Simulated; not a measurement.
The numbers below are computed, except where a source is named.
All-electron atom: Ts3+ in [Hg] 5f14 6p5 6d10 7s2 7p3 (not the ground configuration). Code: a radial shooting solver on a logarithmic mesh with Libxc functionals. Model: scalar-relativistic Kohn-Sham, r2SCAN, spin-polarised, spherical densities, finite nucleus; open shells are filled with parallel spins first (spin-orbit coupling, left out, can overturn this in heavy ions); meta-GGA in the generalised Kohn-Sham scheme; Fermi nuclear charge, rms radius 6.13 fm (estimated from 0.836 A^(1/3) + 0.57 fm).

Unscreened Slater integrals over Kohn-Sham orbitals (eV). They are taken over the spin-up orbitals.

integral,value
"F0(7p,7p)",10.353
"F2(7p,7p)",5.7808
"F0(7p,7s)",11.531
"G1(7p,7s)",6.0295
"F0(7p,6d)",12.320
"F2(7p,6d)",4.6429
"G1(7p,6d)",1.8277
"G3(7p,6d)",1.5849
"F0(7p,6p)",12.759
"F2(7p,6p)",3.6537
"G0(7p,6p)",0.58946
"G2(7p,6p)",0.83821
"F0(7s,7s)",13.633
"F0(7s,6d)",15.313
"G2(7s,6d)",4.9249
"F0(7s,6p)",16.200
"G1(7s,6p)",2.1423
"F0(6d,6d)",18.648
"F2(6d,6d)",10.083
"F4(6d,6d)",6.8754
"F0(6d,6p)",20.713
"F2(6d,6p)",10.620
"G1(6d,6p)",12.250
"G3(6d,6p)",7.8030
"F0(6p,6p)",23.995
"F2(6p,6p)",13.183

Derived for the open shells (J is the average intra-shell exchange parameter used in DFT+U). 6p: J = F2/5 = 2.637 eV. 7p: J = F2/5 = 1.156 eV.

Time and hardware: the run behind this took 0.76 s (wall time) on one thread (processor not recorded).
